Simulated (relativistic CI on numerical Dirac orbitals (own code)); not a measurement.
**What each ingredient does to the levels of Lv44+**

Base calculation: Dirac-Coulomb-Breit CI, orbitals from a KLI potential per configuration, model QED, unscaled Slater integrals.

Configurations in the expansion (outside the closed core [Kr] 4d10 4f14): 5s²5p⁶5d⁴, 5s²5p⁶5d³5f, 5s²5p⁵5d⁵, 5s²5p⁶5d³5g, 5s²5p⁶5d³6s, 5s²5p⁵5d⁴5f, 5s5p⁶5d⁵, 5s²5p⁶5d²5f6s, 5s²5p⁶5d³6p, 5s²5p⁵5d⁴5g, 5s5p⁶5d⁴5f, 5s²5p⁶5d²5f5g, 5s²5p⁶5d²6s6p, 5s²5p⁶5d³6d, 5s²5p⁶5d³7s, 5s²5p⁶5d²6s², 5s²5p⁶5d5f6s², 5s²5p⁶5d5g6s², 5s²5p⁵5d²5f6s², 5p⁶5d⁶, 5p⁵5d⁷, 5p⁵5d⁶5f. Double excitations out of closed p, d and f shells are left out; levels of such configurations are missing from the list, as are those of other unlisted configurations, and high levels can miss mixing partners. These lack a partner that the ground configuration has and come out too high: 5s²5p⁵5d⁴5g.

Variants: (1) configuration mixing switched off. Shifts of the energy above 5s²5p⁶5d⁴ ³P0, in cm⁻¹, for the lowest level and the first level of each name with at least 55 % of one term (blank where a level changes its place among those of its configuration and J or its character, or is not in the variant):

| Level | Base | Δ(1) |
| --- | --- | --- |
| 5s²5p⁶5d⁴ ³P0 | 0 | 0 |
| 5s²5p⁶5d⁴ ⁵D0 | 769549 | +754 |
| 5s²5p⁶5d⁴ ³H5 | 793988 | +5497 |
| 5s²5p⁶5d⁴ ¹I6 | 804285 | +6639 |
| 5s²5p⁶5d⁴ ¹S0 | 974633 | -1040 |
| 5s²5p⁶5d⁴ ³G5 | 1201398 | +5032 |
| 5s²5p⁶5d⁴ ³H6 | 1203359 | +6016 |
| 5s²5p⁶5d⁴ ³P1 | 1274609 | +1127 |
| 5s²5p⁶5d⁴ ¹G4 | 1278713 | +1441 |

At this charge energies of transitions that change n are usually good to better than 1 %, and those within a shell (Δn = 0) to a few per cent.

Ionisation energy from the two ground configurations alone: base 1746.91 eV.

LS names give the leading component of a level, which can be under half, so a name can repeat, a term be missing and a line seem to break the LS rules.

Of two timed runs behind this, the shorter needed 14 s of wall time and the longer 15 s, on one thread of Arm Neoverse V2. The hosts were shared with other jobs, which can slow a run.
